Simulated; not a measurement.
Problem. Calculated with a radial shooting solver on a logarithmic mesh with Libxc functionals: scalar-relativistic Kohn-Sham, PBE, spin-polarised, spherical densities, point nucleus; open shells are filled with parallel spins first (spin-orbit coupling, left out, can overturn this in heavy ions). Each species is in its NIST ground configuration. Rank Fr, Cs, Rb, K, Li by Delta-SCF ionisation energy (eV), largest first.

Solution. Li 5.591, K 4.467, Rb 4.290, Fr 4.153, Cs 3.982.

Time and hardware: 10 timed runs behind this took 0.03 to 0.26 s of wall time each (median 0.14 s), on one thread (processor not recorded).
